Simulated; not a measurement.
Calculated with an electronic-structure code (gas phase, PBE0-D4/def2-TZVP geometries, no zero-point term in ΔE). CCSD(T)/CBS is the MP2 limit (def2-TZVPP, def2-QZVPP) plus CCSD(T) − MP2 in def2-TZVPP, frozen cores. This one scheme is used for every species. Functionals use def2-TZVPP. One conformer a species, not always the lowest.

Reaction (substitution at a C–Si bond): `C#CC(C)[SiH3]` + NH₃ → `C#CC(C)N` + SiH₄

(1) Is it downhill or uphill in electronic energy at CCSD(T)/CBS, and by how much? (Estimate.)

(2) What do these levels give: B97M-V, PBE0, CAM-B3LYP, RPA@PBE/def2-TZVPP, CCSD/def2-TZVPP, MP2/CBS(def2)? (Best estimate.)

Largest T1 diagnostic among the species: 0.011.

## Answers

(1) Computed: Uphill: ΔE = +62.2 kJ/mol.

(2) The calculation gave: B97M-V 59.4, PBE0 58.0, CAM-B3LYP 52.0, RPA@PBE/def2-TZVPP 52.1, CCSD/def2-TZVPP 56.5, MP2/CBS(def2) 69.3 kJ/mol.

At CCSD(T), def2-SVP lies −24.7 kJ/mol from the extrapolated value and def2-TZVPP −4.6 kJ/mol. In def2-TZVPP, CCSD(T) changes the Hartree–Fock value by +11.0 kJ/mol (the triples alone add +1.1 kJ/mol) and MP2 changes it by +18.1 kJ/mol.

Wall-clock times of runs on species here (4 to 13 atoms): PBE0-D4/def2-TZVPP single point (4 runs), 0.45 to 3.7 s each; PBE0-D4/def2-TZVP vibrational analysis (4 runs), 7.5 s to 3.6 min each. They ran on 2 to 4 threads of various AMD EPYC and Arm Neoverse processors (where recorded). Some hosts were shared, and the program was a development build.
